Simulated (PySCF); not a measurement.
An unknown is described by computed data only.

Formula: C6H7BO2.

| Quantity | Value |
| --- | --- |
| Triplet | lowest triplet excitation (Tamm–Dancoff): 3.94 eV [TDA CAM-B3LYP/def2-SVPD] |
| UV, first state | lowest singlet excitation: 5.27 eV (235 nm, f = 0.008) [TDDFT CAM-B3LYP/def2-SVPD] |
| Rotational structure | rotational constants A, B, C: 3.692, 1.127, 0.863 GHz [PBE0-D3(BJ)/def2-SVP] |
| 1H NMR | chemical shifts (computed TMS as zero) by class: 7.84 (2 H), 7.56 (1 H), 7.51 (2 H), 4.29 (2 H) ppm [GIAO PBE0/pcSseg-1] |
| 13C NMR | chemical shifts (computed TMS as zero) by class: 139.2 (2 C), 137.1 (1 C), 134.5 (1 C), 133.3 (2 C) ppm [GIAO PBE0/pcSseg-1] |
| Dipole | 1.29 D [CAM-B3LYP/def2-SVPD] |
| Couplings | largest of the computed one-bond spin–spin couplings (means over like bonds): 13C–1H +166.5, 13C–1H +166.4 (×2), 13C–1H +163.8 (×2), 13C–11B +86.8, 17O–1H -83.5 (×2), 17O–11B -9.2 (×2) Hz [B3LYP/pcJ-1, spin–dipole term left out for some pairs] |

Gas-phase values; electronic properties from PySCF, density fitting. Levels stand in brackets. One conformer (not necessarily the lowest) at the PBE0-D3(BJ)/def2-SVP geometry, without solvent, vibrations or thermal averaging. NMR classes are plain means over equivalent atoms (diastereotopic ones count apart unless rotation or inversion swaps them), as if these changed places fast.

Task: Propose a structure and show how it fits.

Result: Numbering: `[OH:1][B:2]([OH:3])[c:4]1[cH:5][cH:6][cH:7][cH:8][cH:9]1`. 6 carbons fall into 4 classes; from least to most shielded: aromatic CH carbon [C5/C9] (139.2 ppm, 2 C, up to 6.0 ppm apart in this geometry), aromatic CH carbon [C7] (137.1 ppm), substituted aromatic carbon [C4] (134.5 ppm), aromatic CH carbon [C6/C8] (133.3 ppm, 2 C). Hydrogen classes from least to most shielded: 2 H on the ortho carbons, C5/C9 (7.84 ppm, a mean of values up to 1.0 ppm apart in this geometry), 1 H on the para carbon, C7 (7.56 ppm), 2 H on the meta carbons, C6/C8 (7.51 ppm), 2 H on 2 boron-bound oxygens, O1/O3 (4.29 ppm, a mean of values up to 0.8 ppm apart in this geometry). The couplings run between: +166.5 Hz, aromatic CH carbon [C7] and its hydrogen; +166.4 Hz, aromatic CH carbon [C6] and its hydrogen (with 1 like pair); +163.8 Hz, aromatic CH carbon [C5] and its hydrogen (with 1 like pair); +86.8 Hz, substituted aromatic carbon [C4] and three-coordinate boron [B2]; -83.5 Hz, boron-bound oxygen [O1] and its hydrogen (with 1 like pair); -9.2 Hz, boron-bound oxygen [O1] and three-coordinate boron [B2] (with 1 like pair). By its constants the optimised geometry is an asymmetric top. Structure: `OB(O)c1ccccc1` (phenylboronic acid). The assignments are read from this structure; whether some other isomer fits the data as well wasn't checked.

Conformer computed: `[OH:1][B:2]([OH:3])[c:4]1[cH:5][cH:6][cH:7][cH:8][cH:9]1`: O1–B2–C4–C5 3°, H–O1–B2–O3 0°, H–O3–B2–O1 -179°.

Wall time of the runs with 16 atoms in the input: PBE0/pcSseg-1 NMR shielding, 23 s; PBE0-D3(BJ)/def2-SVP geometry optimisation, 54 s; B3LYP/pcJ-1 indirect spin-spin coupling, 66 s; TDDFT CAM-B3LYP/def2-SVPD, 3.6 min. They ran on one thread (processor not recorded). The times give a sense of scale, and aren't a controlled comparison.
